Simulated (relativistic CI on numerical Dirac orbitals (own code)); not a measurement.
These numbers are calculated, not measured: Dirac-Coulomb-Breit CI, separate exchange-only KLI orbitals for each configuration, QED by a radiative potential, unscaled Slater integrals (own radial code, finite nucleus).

Configuration list (outside the closed core [Ar] 3d10): 4s2.4p6.4d8, 4s2.4p6.4d7.4f, 4s2.4p5.4d9, 4s2.4p5.4d8.4f, 4s.4p6.4d9, 4s.4p6.4d8.4f, 4s2.4p6.4d7.5s, 4s2.4p6.4d6.4f.5s, 4s2.4p6.4d7.5p, 4s2.4p5.4d8.5s, 4s2.4p6.4d7.5f, 4p6.4d9.4f, 4s2.4p6.4d6.5s.5p, 4s.4p6.4d7.4f.5s, 4s2.4p5.4d8.5d, 4s2.4p6.4d7.6p, 4s.4p6.4d8.5p, 4s2.4p5.4d8.5g, 4s2.4p6.4d7.6f, 4p6.4d9.5p, 4s2.4p5.4d8.6s, 4p6.4d8.4f.5s, 4s2.4p6.4d7.7p, 4p6.4d10, 4p5.4d10.4f, 4p6.4d9.5s, 4p5.4d10.5s, 4p5.4d9.4f.5s. Double excitations out of closed p, d and f shells are left out; levels of such configurations are missing from the list, as are those of other unlisted configurations, and high levels can miss mixing partners. These lack a partner that the ground configuration has and come out too high: 4s2.4p5.4d8.5d, 4s2.4p5.4d8.5g, 4s2.4p5.4d8.6s.

At this charge energies of transitions that change n are usually good to better than 1 %, and those within a shell (Δn = 0) to a few per cent.

Outline of the computed level scheme of Cm LIII. Lowest level of each configuration: 4s2.4p6.4d8 3F_4 at 0.000 eV; 4s2.4p6.4d7.4f 3G°_4 at 297.575 eV; 4s2.4p5.4d9 3F°_4 at 324.583 eV.

Some strong electric-dipole decays among the lowest 45 levels: 4s2.4p6.4d7.4f 3H°_5 → 4s2.4p6.4d8 3F_4 (5.4e+11 s⁻¹); 4s2.4p5.4d9 3F°_4 → 4s2.4p6.4d8 3F_4 (5.1e+11 s⁻¹); 4s2.4p6.4d7.4f 3F°_3 → 4s2.4p6.4d8 1D_2 (5.0e+11 s⁻¹); 4s2.4p6.4d7.4f 3D°_2 → 4s2.4p6.4d8 1D_2 (4.9e+11 s⁻¹); 4s2.4p6.4d7.4f 3D°_3 → 4s2.4p6.4d8 3F_4 (3.5e+11 s⁻¹); 4s2.4p6.4d7.4f 3D°_3 → 4s2.4p6.4d8 3F_4 (1.3e+11 s⁻¹); 4s2.4p6.4d7.4f 3P°_1 → 4s2.4p6.4d8 1D_2 (7.1e+10 s⁻¹); 4s2.4p6.4d7.4f 3F°_4 → 4s2.4p6.4d8 3F_4 (2.5e+10 s⁻¹).

LS names give the leading component of a level, which can be under half, so a name can repeat, a term be missing and a line seem to break the LS rules.

Timing: the run behind this took 9.3 s (wall time) on one thread of Arm Neoverse N1. The host was shared with other jobs, which can slow a run.
